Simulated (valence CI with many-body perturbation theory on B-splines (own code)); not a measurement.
E1 transitions of Rf⁹¹⁺

Level of theory: valence CI with perturbative core correlation (CI+MBPT): three valence electrons over a frozen Dirac-Fock core [Ne], a basis of 11 s, 11 p, 9 d, 7 f, 5 g, 2 h, 1 i functions for each j, with the one-electron correlation potential Σ1, the two-electron term Σ2, the three-electron term Σ3, Breit, model QED; selected CI, second order for the rest (own B-spline code, finite nucleus).

No measured spectrum was set against this ion. As an estimate, large intervals hold to a few tenths of a per cent, small ones and those within an open d or f shell to about a per cent.

Lines 51 to 100 of 278 in falling wavelength, among levels below 408.79 Ry, chosen from the strongest by gf and those to the six lowest levels. Wavelengths and rates use the calculated energies. Electric multipoles are in the length gauge, E1 and E2 with the static RPA response of the core. Weak lines are less certain than strong ones. Lines between different terms over intervals too small for the method are left out, as are lines whose strength nearly cancels. The highest levels of a list are the least certain.

Levels are named by their leading jj configuration (3d3/2^4 stands for four electrons in 3d with j = 3/2), which in mixed levels can hold well under half, so a name can repeat and another be missing. Letters in brackets count levels of one name in rising energy.

```csv
λ vac (nm),Upper,Lower,A (s⁻¹),log gf,Branch %
1.877,(3s 3p1/2 3d5/2) J=5/2 [b],(3s^2 3d3/2) J=3/2,3.13e+11,-1.00,17.6
1.831,(3p1/2^2 3d5/2) J=5/2,(3s 3p1/2 3d3/2) J=3/2 [b],2.86e+11,-1.06,15.3
1.822,(3s 3p3/2 3d5/2) J=3/2 [a],(3s 3p3/2^2) J=3/2,6.35e+11,-0.90,6.7
1.819,(3p1/2 3p3/2 3d5/2) J=9/2,(3s 3p3/2 3d3/2) J=7/2,2.17e+11,-0.97,1.4
1.805,(3p1/2 3p3/2 3d5/2) J=5/2 [a],(3s 3p3/2 3d3/2) J=5/2 [b],1.87e+11,-1.26,0.9
1.793,(3s 3p3/2 3d5/2) J=3/2 [a],(3s 3p3/2^2) J=1/2,2.39e+11,-1.34,2.5
1.785,(3s 3p1/2 3d5/2) J=5/2 [a],(3s 3p1/2 3p3/2) J=3/2 [b],7.45e+07,-4.67,0.0
1.759,(3s 3d3/2 3d5/2) J=3/2 [b],(3s 3p3/2 3d3/2) J=1/2 [b],6.71e+11,-0.90,0.7
1.756,(3s 3d3/2 3d5/2) J=7/2 [b],(3s 3p3/2 3d3/2) J=5/2 [c],1.54e+12,-0.24,1.9
1.756,(3p1/2 3p3/2 3d5/2) J=7/2 [b],(3s 3p3/2 3d3/2) J=7/2,1.23e+11,-1.34,0.5
1.754,(3s 3d3/2 3d5/2) J=5/2 [b],(3s 3p3/2 3d3/2) J=5/2 [c],5.88e+11,-0.79,0.6
1.736,(3s 3p1/2 3d5/2) J=3/2,(3s 3p1/2 3p3/2) J=1/2,1.35e+12,-0.61,38.0
1.732,(3s 3p1/2 3d5/2) J=5/2 [a],(3s 3p1/2 3p3/2) J=5/2,5.27e+10,-1.85,2.8
1.726,(3s 3d3/2 3d5/2) J=1/2,(3s 3p3/2 3d3/2) J=1/2 [b],1.55e+12,-0.86,1.5
1.725,(3p1/2 3p3/2 3d5/2) J=3/2 [a],(3p1/2 3p3/2^2) J=3/2,7.51e+11,-0.87,2.2
1.721,(3s 3d3/2 3d5/2) J=5/2 [a],(3s 3p3/2 3d3/2) J=5/2 [b],1.94e+11,-1.29,0.3
1.714,(3s 3d3/2 3d5/2) J=5/2 [b],(3s 3p3/2 3d3/2) J=3/2 [b],9.48e+11,-0.60,1.0
1.710,(3p1/2 3p3/2 3d5/2) J=5/2 [b],(3s 3p3/2 3d3/2) J=3/2 [a],3.31e+11,-1.06,0.7
1.707,(3p1/2 3p3/2 3d5/2) J=1/2,(3p1/2 3p3/2^2) J=1/2,1.46e+12,-0.89,13.7
1.707,(3s 3p3/2 3d5/2) J=1/2,(3s 3p3/2^2) J=1/2,1.96e+12,-0.77,48.3
1.696,(3s 3p3/2 3d5/2) J=5/2 [a],(3s 3p3/2^2) J=5/2,1.37e+12,-0.45,11.1
1.691,(3s 3d3/2 3d5/2) J=7/2 [a],(3s 3p3/2 3d3/2) J=5/2 [b],2.04e+12,-0.15,3.5
1.690,(3s 3p3/2 3d5/2) J=3/2 [b],(3s 3p3/2^2) J=3/2,3.06e+11,-1.28,0.4
1.685,(3s 3p1/2 3d5/2) J=5/2 [b],(3s 3p1/2 3p3/2) J=3/2 [b],1.02e+12,-0.58,57.7
1.685,(3p1/2 3p3/2 3d5/2) J=3/2 [b],(3p1/2 3p3/2^2) J=1/2,8.23e+11,-0.85,1.7
1.685,(3s 3p3/2 3d5/2) J=5/2 [b],(3s 3p3/2^2) J=3/2,2.98e+12,-0.12,4.0
1.685,(3s 3d3/2 3d5/2) J=3/2 [b],(3s 3p3/2 3d3/2) J=3/2 [b],8.14e+11,-0.86,0.8
1.684,(3s 3d3/2 3d5/2) J=5/2 [a],(3s 3p3/2 3d3/2) J=3/2 [a],1.54e+12,-0.40,2.7
1.683,(3s 3d3/2 3d5/2) J=3/2 [a],(3p1/2 3p3/2^2) J=1/2,5.29e+11,-1.05,1.2
1.678,(3p1/2 3p3/2 3d5/2) J=5/2 [a],(3s 3p3/2 3d3/2) J=5/2 [a],9.07e+11,-0.64,4.3
1.676,(3s 3p1/2 3d5/2) J=3/2,(3s 3p1/2 3p3/2) J=3/2 [b],3.22e+11,-1.27,9.1
1.676,(3s^2 3d5/2) J=5/2,(3s^2 3p3/2) J=3/2,1.91e+12,-0.32,100.0
1.673,(3s 3p1/2 3d5/2) J=7/2,(3s 3p1/2 3p3/2) J=5/2,1.58e+12,-0.28,96.6
1.671,(3s 3p3/2 3d5/2) J=7/2 [a],(3s 3p3/2^2) J=5/2,2.18e+12,-0.14,54.9
1.668,(3p1/2^2 3d5/2) J=5/2,(3p1/2^2 3p3/2) J=3/2,1.07e+12,-0.57,57.4
1.667,(3p1/2 3p3/2 3d5/2) J=5/2 [b],(3p1/2 3p3/2^2) J=3/2,2.19e+12,-0.26,4.7
1.665,(3s 3p3/2 3d5/2) J=3/2 [b],(3s 3p3/2^2) J=1/2,1.50e+12,-0.60,1.9
1.663,(3s 3p1/2 3d5/2) J=5/2 [a],(3s 3p1/2 3p3/2) J=3/2 [a],1.77e+12,-0.36,95.3
1.659,(3s 3d3/2 3d5/2) J=3/2 [a],(3s 3p3/2 3d3/2) J=3/2 [a],2.81e+11,-1.33,0.7
1.654,(3p1/2 3p3/2 3d5/2) J=7/2 [b],(3s 3p3/2 3d3/2) J=5/2 [a],1.93e+12,-0.20,7.3
1.652,(3p1/2 3p3/2 3d5/2) J=3/2 [b],(3s 3p3/2 3d3/2) J=1/2 [a],4.48e+11,-1.13,0.9
1.652,(3s 3p3/2 3d5/2) J=3/2 [a],(3s 3p3/2^2) J=5/2,3.26e+11,-1.27,3.5
1.650,(3s 3d3/2 3d5/2) J=3/2 [a],(3s 3p3/2 3d3/2) J=1/2 [a],9.23e+11,-0.82,2.2
1.637,(3s 3p1/2 3d5/2) J=5/2 [b],(3s 3p1/2 3p3/2) J=5/2,3.44e+11,-1.08,19.4
1.629,(3s 3p1/2 3d5/2) J=3/2,(3s 3p1/2 3p3/2) J=5/2,4.32e+10,-2.16,1.2
1.627,(3s 3d3/2 3d5/2) J=9/2,(3s 3p3/2 3d3/2) J=7/2,1.71e+12,-0.17,2.0
1.621,(3s 3d3/2 3d5/2) J=5/2 [b],(3s 3p3/2 3d3/2) J=5/2 [b],2.48e+11,-1.23,0.3
1.604,(3s 3d3/2 3d5/2) J=7/2 [b],(3s 3p3/2 3d3/2) J=7/2,2.99e+11,-1.04,0.4
1.600,(3s 3p3/2 3d5/2) J=7/2 [b],(3s 3p3/2^2) J=5/2,9.05e+11,-0.56,1.2
1.576,(3s 3p1/2 3d5/2) J=5/2 [b],(3s 3p1/2 3p3/2) J=3/2 [a],4.80e+09,-2.97,0.3
```

Q: How does gf follow from A for the line at 1.726 nm?

A: gf = 1.4992 × (2J+1)_upper × A / σ², with σ = 5792115 cm⁻¹ and 2J+1 = 2: gf = 0.139.

Time and hardware: the calculation behind this took 98 s on one thread of Arm Neoverse V1. The host was shared with other jobs.
